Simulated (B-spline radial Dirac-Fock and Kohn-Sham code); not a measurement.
Calculated with a B-spline atomic structure program, using the Dirac equation of a negative muon with reduced mass in the field of a spherical finite nucleus, with the Uehling potential to all orders; nuclear polarisation, deformation, hyperfine structure, self-energy, higher-order vacuum polarisation, relativistic recoil and electron screening are left out. The nuclear charge is a uniformly charged sphere.

Task: A muonic atom of atomic mass 290.19 u emits these computed lines: 2p3/2 → 1s1/2 7591 keV, 3d5/2 → 2p3/2 4257 keV, 4f7/2 → 3d5/2 1824 keV, 5g9/2 → 4f7/2 842.2 keV. Which element is it, and what rms charge radius was used?

Result: Flerovium (Z = 114, nuclide ²⁹⁰Fl); the high transitions hardly feel the nucleus and fix Z. The 2p → 1s line lies 29850 keV below the value for a point nucleus without QED, which for this nuclear model gives a radius near 6.10 fm (6.1036 fm was used).
